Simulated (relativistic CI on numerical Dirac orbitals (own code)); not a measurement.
Calculated at this level of theory: Dirac-Coulomb-Breit CI, KLI orbitals optimised for each configuration, model QED (radiative potential, 1s self-energy scaled to tabulated hydrogen-like ionisation energies), unscaled Slater integrals (own radial code, finite nucleus).

CI space (outside the closed core [Ne]): 3s2.3p6.3d9, 3s2.3p5.3d10, 3s.3p6.3d10, 3s2.3p6.3d8.4s, 3s2.3p6.3d8.4p, 3s2.3p4.3d10.4s, 3s2.3p6.3d8.4d, 3s2.3p4.3d10.4p, 3s2.3p5.3d9.4s, 3s2.3p6.3d8.4f, 3s2.3p4.3d10.4d, 3s2.3p5.3d9.4p, 3s.3p5.3d10.4s, 3s2.3p6.3d7.4s2, 3s.3p5.3d10.4p, 3s2.3p5.3d9.4d, 3s2.3p6.3d7.4s.4p, 3s.3p6.3d9.4s, 3s.3p5.3d10.4d, 3s2.3p5.3d9.4f, 3s2.3p6.3d8.5s, 3p6.3d10.4s, 3s2.3p6.3d7.4p2, 3s2.3p6.3d7.4s.4d, 3s2.3p6.3d8.5p, 3s2.3p5.3d8.4s2, 3s.3p6.3d9.4p, 3p6.3d10.4p, 3s2.3p6.3d7.4p.4d, 3s2.3p6.3d8.5d, 3s2.3p6.3d8.5f, 3s2.3p5.3d8.4s.4p, 3s2.3p6.3d8.5g, 3p6.3d10.4d, 3s.3p6.3d9.4d, 3s2.3p6.3d7.4d2. Levels of other configurations are missing.

At this charge energies of transitions that change n are usually good to better than 1 %, and those within a shell (Δn = 0) to a few per cent.

Outline of the computed level scheme of Fr LXI. Lowest level of each configuration: 3s2.3p6.3d9 2D_5/2 at 0.00 eV; 3s2.3p5.3d10 2P°_3/2 at 624.93 eV; 3s.3p6.3d10 2S_1/2 at 1634.75 eV; 3s2.3p6.3d8.4s 4F_9/2 at 2417.23 eV; 3s2.3p6.3d8.4p 4D°_7/2 at 2545.81 eV.

Some strong electric-dipole decays among the lowest 45 levels: 3s2.3p6.3d8.4p 2D°_3/2 → 3s2.3p6.3d9 2D_3/2 (2.8e+13 s⁻¹); 3s2.3p6.3d8.4p 2P°_3/2 → 3s2.3p6.3d9 2D_5/2 (2.3e+13 s⁻¹); 3s2.3p5.3d10 2P°_1/2 → 3s2.3p6.3d9 2D_3/2 (1.9e+13 s⁻¹); 3s2.3p6.3d8.4p 2D°_5/2 → 3s2.3p6.3d9 2D_5/2 (1.9e+13 s⁻¹); 3s2.3p6.3d8.4p 2F°_7/2 → 3s2.3p6.3d9 2D_5/2 (1.8e+13 s⁻¹); 3s.3p6.3d10 2S_1/2 → 3s2.3p5.3d10 2P°_3/2 (1.7e+13 s⁻¹); 3s2.3p6.3d8.4p 2D°_5/2 → 3s2.3p6.3d9 2D_5/2 (1.7e+13 s⁻¹); 3s2.3p6.3d8.4p 4D°_3/2 → 3s2.3p6.3d9 2D_5/2 (1.6e+13 s⁻¹).

LS names give the leading component of a level, which can be under half, so a name can repeat, a term be missing and a line seem to break the LS rules.

Run time: the run behind this took 5.9 s (wall time) on one thread (processor not recorded).
